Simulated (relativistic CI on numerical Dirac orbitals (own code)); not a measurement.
## Fl⁺: what numerical and physical settings do to a radial Dirac CI calculation

Reference input:

```
atom Fl  Z=114  charge=1  electrons=113
nucleus A=290  rms_radius_fm=6.1036
hamiltonian dirac-coulomb  breit=on  qed=on  c_scale=1
orbitals kli  potential=per-configuration
slater_scale 1
correlation none
mixing on
grid step=0.0125 r_max=161.8
scf mixing=0.4 start=green max_iterations=150 tolerance=2e-08 node_fill=0.05
configurations
  [Rn] 5f14 6d10 7s2 7p
  [Rn] 5f14 6d10 7s2 7d
end
```

Computed lowest total energy -49569.26093 Ha, first excitation 43050.8 cm⁻¹, 25 SCF steps. Runs with settings changed; * marks those that are bad on purpose (the QED terms keep the true α when c is scaled):

```tsv
Changed	Outcome	Lowest level	ΔE (Ha)	First excitation (cm⁻¹)	SCF steps	Message
start potential bare, QED terms off, iteration limit 20	not converged				20	SCF of 1s2 2s2 2p6 3s2 3p6 3d10 4s2 4p6 4d10 4f14 5s2 5p6 5d10 5f14 6s2 6p6 6d10 7s2 7p did not converge
start potential previous	converged	7p ²P°1/2	4.51e-09	43050.8	23	
end of the grid at 113.26 bohr, speed of light × 0.8, Slater scale 0.5	converged	7p ²P°1/2	-10700	188361.3	28	orbitals of one symmetry overlap by 5.8e-03
Slater scale 0.6	converged	7p ²P°1/2	0	43050.8	25	
iteration limit 6 *	not converged				6	SCF of 1s2 2s2 2p6 3s2 3p6 3d10 4s2 4p6 4d10 4f14 5s2 5p6 5d10 5f14 6s2 6p6 6d10 7s2 7p did not converge
Slater scale 5 *	converged	7p ²P°1/2	0	43050.8	25
```

With so few configurations and no correlation, terms lie too far apart (by 10 to 50 % near neutrality), their order can be wrong, and levels of other configurations are missing.
